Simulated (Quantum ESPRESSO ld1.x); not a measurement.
Fm XXVIII, 73 electrons, occupied as [Xe] 4f14 5d5 (the NIST ground configuration). Calculated with ld1.x of Quantum ESPRESSO 7.5: Dirac Kohn-Sham, PBEsol, spin-unpolarised, spherical densities, point nucleus; open shells are shared between the two j in proportion to 2j + 1.

Radial electron density D(r) = 4 pi r^2 rho(r):

r (bohr)   D(r) (e/bohr)
0.000575           19.22
0.000664           22.98
0.0007608          27.13
0.0008786          32.25
0.001007           37.84
0.001153           44.23
0.001332           51.92
0.001526           60.11
0.001748           69.20
0.002019           79.75
0.002313           90.48
0.002671           102.5
0.003061           114.1
0.003506           125.6
0.004049           137.2
0.004639           147.0
0.005315           155.0
0.006139           160.9
0.007033           163.6
0.008122           163.1
0.009305           159.8
0.01066            154.4
0.01231            148.0
0.01411            143.1
0.01629            141.4
0.01866            144.7
0.02138            153.4
0.02469            167.3
0.02829            181.7
0.03241            193.2
0.03743            197.5
0.04289            192.3
0.04953            179.3
0.05675            166.3
0.06501            160.4
0.07508            166.5
0.08602            180.9
0.09855            193.3
0.1138             191.7
0.1304             172.8
0.1506             144.6
0.1725             126.7
0.1977             126.6
0.2283             138.6
0.2615             143.5
0.302              129.0
0.3461             100.5
0.3965             71.68
0.4579             52.10
0.5246             43.29
0.601              36.68
0.6941             26.94
0.7952             16.29
0.9184             7.299
1.052              2.576
1.205             0.6712
1.392             0.1112
1.595            0.01363
1.827           0.001072

D(r) has 4 maxima, at r = 0.00744, 0.0371, 0.105, 0.255 bohr, and minima at 0.0160, 0.0655, 0.184 bohr, inside which lie 2.13, 10.80, 30.18 electrons.

Timing: the calculation behind this took 0.79 s on one thread (processor not recorded).
